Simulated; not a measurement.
Gas-phase electronic energies from the program, PBE0-D4/def2-TZVP geometries. CCSD(T)/CBS adds triple-zeta CCSD(T) − MP2 to the extrapolated MP2 energy (def2 sets, frozen cores). This one scheme is used for every species. Functionals use def2-TZVPP. B3LYP here is the variant with VWN-RPA as its local correlation; programs differ in this. HSE06 is defined as in plane-wave codes. Scalar relativity is left out up to krypton. One conformer a species, not always the lowest.

Consider the ligand exchange at a Zn–N bond: `CC1=[N+](C)[Zn-]([CH3])[N]1C` + CH₃SH → `C[S][Zn][CH3]` + `C/N=C(\C)NC`.

```tsv
level	ΔE (kJ/mol)	difference from CCSD(T)/CBS
revPBE-D4	-17.5	-7.6
PBE0-D4	-15.5	-5.6
r2SCAN0-D4	-11.8	-1.9
HSE06-D4	-15.7	-5.8
BHLYP-D4	-13.2	-3.3
ωB97X-V	-10.7	-0.8
PBE-QIDH	-9.6	0.3
PBE	-23.9	-14.0
B3LYP	-24.5	-14.6
r2SCAN0	-13.9	-4.0
BHLYP	-19.1	-9.2
RPA@PBE/def2-TZVPP	5.2	15.1
MP2/def2-SVP	21.1	31.0
CCSD(T)/def2-SVP	24.7	34.6
MP2/def2-TZVPP	-6.8	3.1
CCSD/CBS(def2)	-12.4	-2.5
CCSD(T)/CBS	-9.9	0
```

Largest T1 diagnostic among the species: 0.014.

From PBE to PBE0 (25 % exact exchange), in def2-TZVPP and without D4, ΔE moves by +3.9 kJ/mol. The D4 term adds +7.6 kJ/mol with B3LYP and +4.5 kJ/mol with PBE0; it sums over pairs of atoms, weighted by their polarisabilities, and B3LYP, whose exchange is more repulsive, gets the larger term. At CCSD(T), def2-SVP lies +34.6 kJ/mol from the extrapolated value and def2-TZVPP +8.3 kJ/mol.

CCSD(T)/CBS has its own doubt, a few kJ/mol, so smaller differences from it don't rank the levels.

Wall-clock times of runs on species here (6 to 20 atoms): revPBE-D4/def2-TZVPP single point (4 runs), 0.3 to 12 s each on 4 threads, plus one NVIDIA H100 GPU for one of the runs; CCSD(T)/def2-TZVPP single point (2 runs), 1.4 s to 5.8 min each on 4 threads. They ran on various AMD EPYC, Arm Neoverse and Intel Xeon processors. The hosts and some GPUs were shared, and the program was a development build.
